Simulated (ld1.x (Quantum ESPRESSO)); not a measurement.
## Wu–Cohen RRKJ dataset for Lu, fully relativistic all-electron reference.

ld1.x (Quantum ESPRESSO) 7.5 was run on this input:

```
&input
   title='Lu', zed=71., rel=2, dft='WC', iswitch=3,
   config='[Xe] 4f14 5d1 6s1.75 6p0.25', rel_dist='average',
   nld=5, rlderiv=2.70, eminld=-7.0, emaxld=5.0, deld=0.02
 /
 &inputp
   pseudotype=2, tm=.false., lloc=2,
   nlcc=.false.,
   file_pseudopw='Lu.UPF', file_wfcaegen='ae.wfc', file_wfcncgen='nc.wfc', file_beta='beta', file_chi='chi'
 /
3
5S  1  0   2.00   0.00  1.25  1.25  0.0
5P  2  1   6.00   0.00  1.55  1.55  0.0
5D  3  2   1.00   0.00  2.50  2.50  0.0
 &test
   configts(1)='5s2 5p6 5d1 6s1.75 6p0.25'
 /
```

Command:

```bash
ld1.x < Lu.in > Lu.out
```

Resulting log (shortened: banner, matrices, multipoles, cross overlaps and the repeated all-electron block are left out):

```
[... start of the log left out ...]
     s(4D/4D) =  1.000000  <r> =   0.5525  <r2> =    0.3546  r(max) =   0.4842
     s(4F/4F) =  1.000000  <r> =   0.7162  <r2> =    0.6822  r(max) =   0.4664
     s(4F/4F) =  1.000000  <r> =   0.7326  <r2> =    0.7193  r(max) =   0.4723
     s(5D/5D) =  1.000000  <r> =   2.7565  <r2> =    9.6507  r(max) =   1.7992
     s(5D/5D) =  1.000000  <r> =   2.9169  <r2> =   10.8610  r(max) =   1.8679
     s(6S/6S) =  1.000000  <r> =   3.6024  <r2> =   14.7829  r(max) =   3.0414
     s(6P/6P) =  1.000000  <r> =   4.9317  <r2> =   28.3344  r(max) =   4.0041
     s(6P/6P) =  1.000000  <r> =   5.4165  <r2> =   34.2692  r(max) =   4.3160

     ------------------------ End of All-electron run ------------------------

     --------------------- Generating NC pseudopotential ---------------------

      Generating local pot.: lloc=2, j= 1.50, matching radius rcloc =   2.5000

      Generating local pot.: lloc=2, j= 2.50, matching radius rcloc =   2.5000

     Fully relativistic calculation: |psi|^2

     Wfc 5S LC norm =  0.99965389 SC norm =  0.00034605 missing  0.00000006

     Wfc 5P LC norm =  0.99972696 SC norm =  0.00027294 missing  0.00000010

     Wfc 5P LC norm =  0.99976777 SC norm =  0.00023167 missing  0.00000056
     Message from routine compute phi:
     negative determinant

      ld=  -0.770988 f2ae -2.232635 faenor  0.604400
           0        1272        1271   100.71755587983513

 %%%%%%%%%%%%%%%%%%%%%%%%%%%%%%%%%%%%%%%%%%%%%%%%%%%%%%%%%%%%%%%%%%%%%%%%%%%%%%
     Error in routine compute_chi (1):
     n is too large
 %%%%%%%%%%%%%%%%%%%%%%%%%%%%%%%%%%%%%%%%%%%%%%%%%%%%%%%%%%%%%%%%%%%%%%%%%%%%%%

     stopping ...
```

The run stopped because the Bessel-function wave could not be built (negative determinant in compute_phi), and the routine for χ then failed on it.

The run took about 0.34 s on one core of a shared server CPU.
